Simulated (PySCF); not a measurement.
**Electron correlation in Db⁸⁹⁺ (dubnium, charge +89)**

[Ne] 3s2 3p4, high-spin 3P determinant. All numbers are calculated (PySCF 2.14, the spin-free X2C one-electron Hamiltonian (Gaussian nucleus), in an even-tempered Gaussian basis (16 s from 35 bohr⁻², ratio 2.5; 13 p from 45 bohr⁻², ratio 2.5; 4 d from 180 bohr⁻², ratio 2.7; 4 f from 260 bohr⁻², ratio 2.7)). Frozen: 1s2; 14 electrons correlated; the 18 highest virtual orbitals of each spin left out.

| level | correlation energy (mhartree) |
| --- | --- |
| CCSD | -688.49 |
| (T) | -0.23 |
| CCSD(T) | -688.72 |

Diagnostics: T1 = 9.2e-05, D1 = 0.0004, largest double amplitude 0.008.

Question: Is a single reference adequate?

Answer: Yes, within this model without spin-orbit coupling: T1 lies below 0.03 and no double amplitude reaches 0.07.

At this charge the one-electron X2C treatment keeps the bare 1/r₁₂, with no two-electron picture change or Breit term. The effect here is smaller than on the frozen 1s shell; and a scalar Hamiltonian misses the large spin-orbit splitting of the p shells, which matters for ns² → np² pairs.

Spin-orbit coupling is strong in this species, so the high-spin LS determinant is a model state.
